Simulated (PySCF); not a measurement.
Correlation energy of At (astatine, neutral)

[Xe] 4f14 5d10 6s2 6p5, 2P determinant. All numbers are calculated (PySCF 2.14, scalar relativity through the core potential, in aug-cc-pVQZ-PP with ECP60MDF (7s7p5d3f2g, 92 functions)). Frozen: 5s2 5p6 5d10; 7 electrons correlated.

```
  level  correlation energy (mhartree)
   CCSD                        -131.57
    (T)                          -4.56
CCSD(T)                        -136.13
```

Diagnostics: T1 = 0.0065, D1 = 0.0172, largest double amplitude 0.030.

Spin-orbit coupling, absent here, splits the open shell strongly.

Cost of the coupled-cluster step: about 20 core-seconds, for 7 correlated electrons.
